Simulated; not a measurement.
Species: C6H11, net charge 0, doublet state. It need not be the lowest isomer of its formula. SMILES: C/C=C(\[CH2])CC
Structure (B3LYP-D3(BJ)/def2-TZVP minimum search):
```
C
C 1 1.3808
H 2 1.0801 1 122.51
H 2 1.0816 3 116.85 1 179.96
C 1 1.3912 2 123.91 3 -0.62
H 5 1.0854 1 117.19 2 179.43
C 5 1.4895 6 116.10 1 178.88
H 7 1.0888 5 112.82 6 169.00
H 7 1.0938 8 107.91 3 140.21
H 7 1.0967 8 107.53 9 114.35
C 1 1.5173 2 118.36 3 177.33
H 11 1.0923 1 109.36 2 32.68
H 11 1.0926 12 106.66 1 -118.23
C 11 1.5313 12 109.44 13 -118.27
H 14 1.0916 11 110.77 12 -62.01
H 14 1.0918 15 107.66 11 121.33
H 14 1.0919 15 108.18 16 116.61
```
Charge 0, spin multiplicity 2.

Computed values are from the program. Correlated levels leave the core frozen unless marked. UHF or UKS for open shells. Spin-orbit coupling is left out. No relativistic terms. Basis-set limits of correlation are two-point, X^-3; Hartree-Fock from the larger set. The bracket is a focal-point correction in the basis named.

The UHF reference is spin-contaminated (<S^2> 0.20 over the pure value in the largest basis). 

Question: What is the T1 diagnostic at CCSD/cc-pVTZ?

Answer: 0.021.

Question: What is the dipole moment at CCSD(T)/aug-cc-pVDZ?

Answer: 0.36 D.

Question: What is the atomisation energy De at RI-MP2/CBS(cc-pVTZ,cc-pVQZ)+[CCSD(T)-MP2]/cc-pVTZ?

Answer: 1650.5 kcal/mol.

Question: What is the total energy at RI-MP2/CBS(cc-pVTZ,cc-pVQZ)+[CCSD(T)-MP2]/cc-pVTZ?

Answer: -234.8778 Eh.
